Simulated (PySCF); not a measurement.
Two species compared at the same levels of theory.

First species: C6H9BO2S.
Geometry (PBE0-D3(BJ)/def2-SVP, Å), atoms numbered from 1 in this order:
```xyz
19
C6H9BO2S angstrom
C     -1.8153   -1.7580    0.8626
O     -1.7058   -0.3795    0.6665
B     -0.5778    0.2928    0.3030
O     -0.6966    1.6337    0.1042
C     -1.9251    2.2916    0.2657
C      0.8479   -0.3084    0.0606
C      1.8752    0.4600   -0.5839
C      3.0645   -0.2027   -0.6994
S      2.9734   -1.7770   -0.0145
C      1.3305   -1.5518    0.4177
H     -1.3351   -2.0727    1.8052
H     -1.3709   -2.3321    0.0327
H     -2.8827   -2.0154    0.9275
H     -2.7265    1.8123   -0.3195
H     -2.2415    2.3009    1.3220
H     -1.8057    3.3304   -0.0741
H      1.7109    1.4766   -0.9426
H      3.9931    0.1474   -1.1485
H      0.8142   -2.3578    0.9350
```

Second species: C₅H₈FNSi.
Z-matrix (Å and degrees, PBE0-D3(BJ)/def2-SVP geometry), rows numbered from 1:
```
C 
Si  1  1.8644
N   2  1.7854  1  109.93
C   3  1.3893  2  127.66  1   118.37
C   4  1.3721  3  108.86  2  -179.13
C   5  1.4300  4  107.88  3    -0.05
C   3  1.3651  2  125.83  1   -60.72
F   7  1.3271  3  118.05  2    -0.88
H   1  1.1005  2  109.88  3    59.77
H   1  1.1010  2  110.85  3   179.48
H   1  1.1003  2  110.68  3   -59.96
H   2  1.4905  1  111.33  3  -120.48
H   2  1.4896  1  112.82  3   115.26
H   4  1.0875  3  120.47  2     0.90
H   5  1.0883  4  125.81  3   179.98
H   6  1.0869  5  128.47  4  -179.98
```

Levels: CAM-B3LYP/def2-SVPD for dipole moment, HOMO energy, LUMO energy, HOMO–LUMO gap, static isotropic polarisability and electronic spatial extent ⟨r²⟩ about the centre of nuclear charge; TDDFT CAM-B3LYP/def2-SVPD for lowest singlet excitation; PBE0-D3(BJ)/def2-SVP for rotational constant A and rotational constant C. Geometries: PBE0-D3(BJ)/def2-SVP. Each species is one conformer at its optimised geometry, gas phase, non-relativistic unless stated; the electronic structure was computed with PySCF and density fitting.

The conformers computed, where there is a choice (atom-mapped SMILES and torsion angles):
- `[CH3:1][O:2][B:3]([O:4][CH3:5])[c:6]1[cH:7][cH:8][s:9][cH:10]1`: C1–O2–B3–O4 177°, O2–B3–O4–C5 0°, O2–B3–C6–C7 167°
- `[CH3:1][SiH2:2][n:3]1[cH:4][cH:5][cH:6][c:7]1[F:8]`: C1–Si2–N3–C4 118°

Values for the first species:

```
Dipole moment                                                     : 1.29 D
HOMO energy                                                       : -8.15 eV
LUMO energy                                                       : 0.36 eV
HOMO–LUMO gap                                                     : 8.51 eV
Lowest singlet excitation                                         : 5.55 eV
Static isotropic polarisability                                   : 109.2 au
Electronic spatial extent ⟨r²⟩ about the centre of nuclear charge : 2035 bohr²
Rotational constant A                                             : 2.130 GHz
Rotational constant C                                             : 0.533 GHz
```

Problem. Estimate the same properties for the second species, and the change in each.

Solution. 
```
                                                         property       first      second  second less first
                                                    dipole moment      1.29 D      1.81 D            +0.52 D
                                                      HOMO energy    -8.15 eV    -7.40 eV           +0.75 eV
                                                      LUMO energy     0.36 eV     1.09 eV           +0.73 eV
                                                    HOMO–LUMO gap     8.51 eV     8.49 eV           -0.02 eV
                                        lowest singlet excitation     5.55 eV     5.95 eV           +0.40 eV
                                  static isotropic polarisability    109.2 au     89.5 au           -19.7 au
electronic spatial extent ⟨r²⟩ about the centre of nuclear charge  2035 bohr²  1165 bohr²         -870 bohr²
                                            rotational constant A   2.130 GHz   3.009 GHz         +0.879 GHz
                                            rotational constant C   0.533 GHz   1.040 GHz         +0.507 GHz
```

On the first: The polarisability is 16.18 Å³ as a volume (1 au = 0.148185 Å³), or 1.33 au for each of the 82 electrons. The dipole matches unit charges of opposite sign 0.27 Å apart (1 e·Å = 4.8032 D).

On the second: No computed singlet falls in the visible range (750 to 380 nm, 1.65 to 3.26 eV); S1 lies 2.69 eV above its blue end. S1 lies 2.54 eV below the HOMO–LUMO gap; its leading configuration is HOMO→LUMO+1, weight 0.48, beside HOMO→LUMO, weight 0.39.

Wall times with 16 to 19 atoms in the input: PBE0-D3(BJ)/def2-SVP geometry optimisation (2 runs), 3.4 to 3.5 min each; TDDFT CAM-B3LYP/def2-SVPD (2 runs), 2.2 to 6.4 min each. They ran on one thread (processor not recorded). Each time covers all that its run computed.
